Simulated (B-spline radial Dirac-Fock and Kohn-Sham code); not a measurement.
Compton profile of Ds⁸²⁺

System: Ds⁸²⁺ in the configuration [Ar] 3d10 (predicted ground configuration).

These are calculated numbers from an atomic code on a B-spline grid; the model is the impulse approximation on relativistic Hartree-Fock (Dirac-Fock) wave functions, averaged over the configuration. pz is in atomic units of momentum; subshell profiles are per electron, for a selection of subshells; open shells are spread over both j values by their weights.

```csv
pz,J total,J 2p1/2,J 3p1/2,J 3d3/2,J 3d5/2
0,0.5593,0.00919,0.0247,0.0185,0.0194
1.2,0.5581,0.00919,0.0247,0.0185,0.0194
1.4,0.5576,0.00919,0.0247,0.0185,0.0194
1.6,0.5571,0.00919,0.0247,0.0185,0.0194
1.8,0.5566,0.00919,0.0247,0.0185,0.0194
2,0.5559,0.00919,0.0247,0.0185,0.0194
2.5,0.5540,0.00919,0.0247,0.0185,0.0194
3,0.5517,0.00919,0.0246,0.0185,0.0194
4,0.5456,0.00919,0.0246,0.0185,0.0194
5,0.5377,0.00919,0.0244,0.0185,0.0194
7,0.5164,0.00918,0.0238,0.0185,0.0194
10,0.4711,0.00915,0.0218,0.0182,0.0190
15,0.3726,0.00900,0.0158,0.0165,0.0170
20,0.2736,0.00867,0.00911,0.0132,0.0131
30,0.1399,0.00744,0.00201,0.00596,0.00546
40,0.07571,0.00578,0.000894,0.00217,0.00182
60,0.02766,0.00293,0.000754,0.000279,0.000197
100,0.007485,0.000679,0.000215,1.02e-05,5.22e-06
```

J(0) = 0.5593. The 3d5/2 subshell gives the largest part, 21 %.

Mean momentum ⟨p⟩ by subshell (a.u.): 1s1/2 167, 2s1/2 59.1, 2p1/2 75.3, 2p3/2 51.4, 3s1/2 28.5, 3p1/2 33.6, 3p3/2 26.8, 3d3/2 31.9, 3d5/2 30.2.
